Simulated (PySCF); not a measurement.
## MTl for M along the sixth-period p block

CCSD(T) with double-zeta basis sets in PySCF, for the lowest determinant that a PBE0 search found; no spin–orbit coupling. De refers to high-spin ground-configuration atoms.

```json
{"M": "Tl", "basis": "def2-SVP", "reference, frozen orbitals": "UHF, 8", "state (unpaired electrons)": "triplet (σ ↑, π ↑)", "Re (Å)": "3.152", "ωe (cm⁻¹)": "82.9", "De (eV)": "0.97"}
{"M": "Pb", "basis": "def2-SVP", "reference, frozen orbitals": "UHF, 8", "state (unpaired electrons)": "quartet (σ ↑, π ↑↑)", "Re (Å)": "2.998", "ωe (cm⁻¹)": "105", "De (eV)": "1.63"}
{"M": "Bi", "basis": "def2-SVP", "reference, frozen orbitals": "ROHF, 8", "state (unpaired electrons)": "triplet (π ↑↑)", "Re (Å)": "3.127", "ωe (cm⁻¹)": "99.0", "De (eV)": "1.12"}
{"M": "At", "basis": "def2-SVP", "reference, frozen orbitals": "RHF, 8", "state (unpaired electrons)": "singlet (closed shell)", "Re (Å)": "2.967", "ωe (cm⁻¹)": "126", "De (eV)": "3.07"}
```

The shortest bond is that of TlAt (2.967 Å), the longest that of Tl2 (3.152 Å).

The state changes along the series, so neighbouring rows are not always alike in their bonding.

Correlated steps freeze 8 core orbitals. UHF and ROHF references stand side by side, which adds small steps between rows. Correlated levels converge slowly with the basis: in double zeta they bind strong bonds too weakly, by up to about 1 eV, and carry superposition errors of some tenths. Spin–orbit coupling is left out, which matters for elements this heavy, above all for dissociation energies. Where the molecule has an RHF reference, its open-shell atoms are computed with UHF. States were picked by a PBE0 search and need not be the measured ground states.
